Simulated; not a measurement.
All-electron atom: Hs IV in [Rn] 5f14 6d(up 3, down 1) 7s(up 0.5, down 0.5) (fractional occupations, a model configuration).

All-electron calculation, scalar-relativistic Kohn-Sham, PBEsol, spin-polarised, spherical densities, finite nucleus; Fermi nuclear charge, rms radius 5.97 fm (estimated from 0.836 A^(1/3) + 0.57 fm). Program: a radial shooting solver on a logarithmic mesh with Libxc functionals.

Energy parts (eV):
| part | energy |
|---|---|
| total | -1156852.47 |
| kinetic | 1485528.48 |
| electron-nucleus | -3039256.22 |
| Hartree | 413908.33 |
| exchange-correlation | -17033.07 |

Orbitals (lengths in bohr, moments of r in powers of bohr; <r^-3> diverges for s and p1/2; r(90%) holds 90 % of the orbital's charge):
orbital  occ.  eigenvalue (eV)   <1/r>  <r^-3>      <r^2>  r(90%)
1s up       1        -174103.1   170.5       -  0.0001599  0.0199
1s down     1        -174103.1   170.5       -  0.0001599  0.0199
2s up       1        -34838.55   40.29       -   0.002336  0.0696
2s down     1        -34838.49   40.29       -   0.002335  0.0696
2p up       3        -26856.93   29.84   97400   0.002341  0.0717
2p down     3        -26856.87   29.84   97400   0.002341  0.0717
3s up       1        -9258.914   14.50       -    0.01512   0.169
3s down     1        -9258.890   14.50       -    0.01512   0.169
3p up       3        -7116.851   11.65   25220    0.01764   0.185
3p down     3        -7116.826   11.65   25220    0.01764   0.185
3d up       5        -5711.034   10.55    2337    0.01498   0.175
3d down     5        -5710.990   10.55    2337    0.01498   0.175
4s up       1        -2606.286   6.351       -    0.06775   0.350
4s down     1        -2606.234   6.351       -    0.06775   0.350
4p up       3        -1911.898   5.267    7197    0.08401   0.392
4p down     3        -1911.851   5.267    7197    0.08401   0.392
4d up       5        -1376.507   4.726   625.4    0.09058   0.413
4d down     5        -1376.451   4.726   625.4    0.09058   0.413
4f up       7        -864.0045   4.376   146.4    0.08289   0.408
4f down     7        -863.9514   4.376   146.4    0.08288   0.408
5s up       1        -669.9852   2.992       -     0.2655   0.685
5s down     1        -669.8643   2.992       -     0.2656   0.685
5p up       3        -441.3733   2.479    1994     0.3520   0.793
5p down     3        -441.2670   2.479    1993     0.3520   0.793
5d up       5        -250.2171   2.105   150.2     0.4597   0.920
5d down     5        -250.1086   2.105   150.2     0.4594   0.919
5f up       7         -75.0312   1.629   23.41     0.7525    1.22
5f down     7         -74.7689   1.633   23.52     0.7467    1.22
6s up       1        -136.8622   1.320       -      1.168    1.44
6s down     1        -136.3131   1.325       -      1.162    1.44
6p up       3         -79.0946   1.018   359.9      1.836    1.83
6p down     3         -78.0593   1.024   365.3      1.821    1.82
6d up       3         -34.7456  0.7050   15.94      3.676    2.65
6d down     1         -33.3480  0.7049   16.04      3.711    2.67
7s up     0.5         -34.0073  0.5397       -      6.169    3.33
7s down   0.5         -32.7966  0.5324       -      6.316    3.38

The highest occupied level is 7s down at -32.797 eV. The spin density at the nucleus is -42.68 e/bohr^3 (1s -0.38, 2s -4.20, 3s 1.40, 4s 2.27, 5s 0.44, 6s -70.44, 7s 28.24). The electron density at the nucleus is 2.816e+07 e/bohr^3 (large components only).

Time and hardware: the calculation behind this needed 0.6 s (wall time) on one thread (processor not recorded).
